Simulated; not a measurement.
A structure relaxed at r2SCAN-D4/def2-SVP, charge 0, singlet:

Cartesian coordinates in Å:
```
Sn -0.857 0.254 -1.218
Cl -1.009 2.392 -2.185
Cl -2.233 -1.100 -2.540
N -1.127 0.096 0.802
C -2.176 0.610 1.660
Sn 0.820 -0.376 1.212
Cl 1.161 -2.376 2.378
Cl 2.122 1.215 2.352
N 1.007 -0.485 -0.821
C 2.187 -0.573 -1.658
H -2.088 1.691 1.880
H -3.166 0.439 1.203
H -2.185 0.071 2.623
H 2.900 -1.306 -1.243
H 1.920 -0.939 -2.664
H 2.724 0.387 -1.781
```

(1) Give its formula, name or SMILES and point group.

(2) Summarise the bond lengths by kind (pairs closer than 1.2 times the sum of covalent radii, bridged metal pairs left out).

Answers

(1) cyclo-(Cl2SnNMe)2 (C₂H₆Cl₄N₂Sn₂). Point group C2v (tolerance 0.1 Å).

(2) 4 × Cl–Sn 2.34 to 2.35 Å; 4 × N–Sn 2.04 Å; 2 × C–N 1.45 Å; 6 × C–H 1.10 to 1.11 Å.

In the def2 sets Sn takes a core potential; there is no spin–orbit coupling.

Run time: the r2SCAN-D4/def2-SVP relaxation behind this (16 atoms in its input) took 28 s (wall time) on one NVIDIA H100 GPU, with 2 threads of AMD EPYC 7R13. The host and GPU were shared with other jobs. The program was a development build.
